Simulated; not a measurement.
Basis-set extrapolation for `C[Si@H](N)[Si@@H](N)F` (PBE0-D4/def2-TZVP geometry, frozen core). Multiplicity 1, RHF reference.

|  | def2-TZVPP | def2-QZVPP |
| --- | --- | --- |
| HF | -829.590381 | -829.621202 |
| MP2 correlation | -1.101306 | -1.187478 |
| CCSD(T) correlation | -1.196112 | not run |

Energies in hartree. Use E(X) = E(∞) + A·exp(−7.88·√X) for Hartree–Fock and E(X) = E(∞) + B·X^(−2.97) for correlation, with X = 3 and 4, and add CCSD(T) minus MP2 of the smaller set to the MP2 limit.

What is the CCSD(T) energy at the basis-set limit?

HF limit: -829.621202 + (-0.030821) × 0.13774 = -829.62545. MP2 limit: -1.187478 + (-0.086172) × 0.74074 = -1.25131. Higher-order term: -1.196112 − (-1.101306) = -0.09481. Total: -830.97157 hartree, 5.04 eV below CCSD(T)/def2-TZVPP.

Wall-clock times of runs on this molecule (15 atoms): PBE0-D4/def2-TZVPP single point, 2 s; PBE0-D4/def2-TZVP relaxation, 33 s. They ran on one NVIDIA H100 GPU, with 2 threads of AMD EPYC 7R13. The hosts and some GPUs were shared, and the program was a development build.
